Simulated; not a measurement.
B4+, 1 electrons, occupied as 1s1. Method: scalar-relativistic Kohn-Sham, r2SCAN, spin-polarised, spherical densities, finite nucleus; open shells are filled with parallel spins first; meta-GGA in the generalised Kohn-Sham scheme; Fermi nuclear charge, rms radius 2.406 fm; computed with a radial shooting solver on a logarithmic mesh with Libxc functionals.

Normalised radial functions P(r) = r R(r), r in bohr:

r         1s up
0.01259  0.2654
0.01363  0.2860
0.01465  0.3058
0.01587  0.3292
0.01706  0.3517
0.01848  0.3782
0.01986  0.4037
0.02151  0.4337
0.02312  0.4623
0.02504  0.4959
0.02691  0.5280
0.02892  0.5617
0.03133  0.6011
0.03367  0.6384
0.03648  0.6819
0.0392   0.7228
0.04246  0.7703
0.04563  0.8147
0.04943  0.8658
0.05312  0.9133
0.05755  0.9676
0.06185  1.0176
0.067    1.0741
0.072    1.1256
0.07737  1.1774
0.08382  1.2348
0.09007  1.2858
0.09758  1.3413
0.1049   1.3896
0.1136   1.4407
0.1221   1.4836
0.1322   1.5271
0.1421   1.5617
0.154    1.5941
0.1654   1.6170
0.1778   1.6333
0.1926   1.6426
0.207    1.6424
0.2242   1.6319
0.241    1.6126
0.261    1.5799
0.2805   1.5401
0.3039   1.4843
0.3266   1.4241
0.3538   1.3467
0.3802   1.2685
0.4118   1.1733
0.4426   1.0817
0.4756   0.9860
0.5152   0.8769
0.5537   0.7782
0.5998   0.6703
0.6446   0.5766
0.6983   0.4785
0.7504   0.3970
0.8129   0.3155
0.8736   0.2511
0.9464   0.1898
1.017    0.1439
1.102    0.1026
1.184    0.0735

1s up: eigenvalue -312.15 eV, 0 radial nodes, <r> = 0.300 bohr, 90 % of the charge inside 0.534 bohr.

The calculation behind this took 0.02 s of wall time on one thread (processor not recorded).
